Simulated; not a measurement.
Results of a calculation; reference values are marked as such.
The technetium ion Tc+, configuration [Kr] 4d4 5s1 5d1 (not the ground configuration). Code: a radial shooting solver on a logarithmic mesh with Libxc functionals. Model: Dirac Kohn-Sham, BP86, spin-unpolarised, spherical densities, finite nucleus; open shells fill j = l - 1/2 first; Fermi nuclear charge, rms radius 4.4112 fm.

Normalised radial functions P(r) = r R(r) (large component), r in bohr:

r	4p1/2
0.004642	0.0112
0.007324	0.0232
0.01165	0.0483
0.01838	0.0965
0.02923	0.1811
0.04649	0.2948
0.07335	0.3646
0.1167	0.2265
0.184	-0.2080
0.2927	-0.5651
0.4618	-0.1422
0.7345	0.8011
1.168	1.0080
1.843	0.4466
2.931	0.0675
4.625	0.0026
7.355	0.0000
11.6	0.0000
18.46	0.0000

4p1/2: eigenvalue -62.327 eV, 2 radial nodes at r = 0.152, 0.496 bohr, <r> = 1.14 bohr, 90 % of the charge inside 1.69 bohr.

The calculation behind this took 0.19 s (wall time) on one thread of Arm Neoverse N1. The host was shared with other jobs, which can slow a run.
